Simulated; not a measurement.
Input (PBE0/STO-3G):

Input:
```yaml
crystal:
  periodic: [false, false, false]
  atoms:
    - {symbol: In, position_ang: [-0.00000000, -0.00000000, -0.03605115]}
    - {symbol: H, position_ang: [0.00000000, 0.00000000, 1.76650620]}
basis:
  gaussian:
    orbitals: STO-3G
hamiltonian:
  xc: {name: PBE0}
magnetization: {spin_polarized: true, initial_magnetization: 2}
```

End of the output:

```
integrals: 0.00 GiB planned
372 factors; integrals over basis functions are off by at most 6.7e-5 eV
mean field: 0.12 GiB planned
mean field evaluation 1: about -154696.8830 eV, gradient 3.2e0 eV
mean field evaluation 2: about -154697.0183 eV, gradient 1.4e0 eV
mean field evaluation 4: about -154697.0593 eV, gradient 1.3e-1 eV
mean field evaluation 8: about -154697.0500 eV, gradient 9.4e-4 eV
mean field -154697.04999409 eV, -5685.0117298562 hartree, gradient 3.9e-5 eV, S^2 2.001114; 0 other end points of the search recorded, 0 dependent functions left out
reference -154697.05000822 eV, -5685.0117303754 hartree; 26, 24 occupied and 2, 4 virtual orbitals, 372 factors
Total energy: -154697.05000822 eV, -5685.0117303754 hartree
```

This is an excited triplet: at this geometry the singlet lies 1.95 eV lower at CCSD(T)/CBS(def2-TZVPPD,def2-QZVPPD).
